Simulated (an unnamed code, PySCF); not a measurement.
Pulling on the Al1–H2 bond in AlH6N (SMILES N.[AlH3]) (multiplicity 1 held, fragments rigid). Energies count from the point at 1.597 Å.
Geometry at that point (charge 0, multiplicity 1):
```tsv
atom	x (Å)	y (Å)	z (Å)
Al	-0.6463	-0.1085	0.4767
H	0.0671	-0.8154	1.7178
H	-1.0928	1.4142	0.6527
H	-1.5252	-1.0271	-0.4891
N	1.0080	0.1692	-0.7435
H	0.7469	0.6228	-1.6143
H	1.4448	-0.7187	-0.9734
H	1.7049	0.7502	-0.2863
```

Restricted levels (R-, RO-) in cc, def2 and unpolarised 6-31G sets keep to the state of the molecule at rest. U- levels take the lowest unrestricted solution at each point, which mixes spins at long bonds. Active spaces are followed from a long bond inwards. Levels need not reach the same state.

Frozen-core correlation. Rows in 3-21G carry no dispersion term and start afresh at each structure.

Programs: unnamed code; PySCF for 3-21G rows.

| level | energy at R = 5.109 Å (kcal/mol) |
|---|---|
| R-HF/3-21G | 154.37 |
| U-PBE/cc-pV(T+d)Z | 85.37 |
| U-r2SCAN/cc-pV(T+d)Z | 86.32 |
| U-B3LYP/cc-pV(T+d)Z | 90.12 |
| U-wB97X-V/cc-pV(T+d)Z | 92.62 |
| R-MP2/cc-pV(T+d)Z | ___ |
| U-SCS-MP2/cc-pV(T+d)Z | 90.91 |
| U-CCSD/cc-pV(T+d)Z | 90.58 |
| FIC-MRCISD+Q on CASSCF(2,2)/cc-pV(T+d)Z | 90.49 |

Q: Some entries are withheld; supply them.

A: 
- R-MP2/cc-pV(T+d)Z, energy at R = 5.109 Å (kcal/mol): 124.27

Doubts at one or more of the structures used: a restricted determinant that unrestricted orbitals would lower (R-HF/3-21G, R-MP2/cc-pV(T+d)Z); a spin-contaminated determinant (U-PBE/cc-pV(T+d)Z, U-r2SCAN/cc-pV(T+d)Z, U-B3LYP/cc-pV(T+d)Z, U-wB97X-V/cc-pV(T+d)Z, U-SCS-MP2/cc-pV(T+d)Z, U-CCSD/cc-pV(T+d)Z).
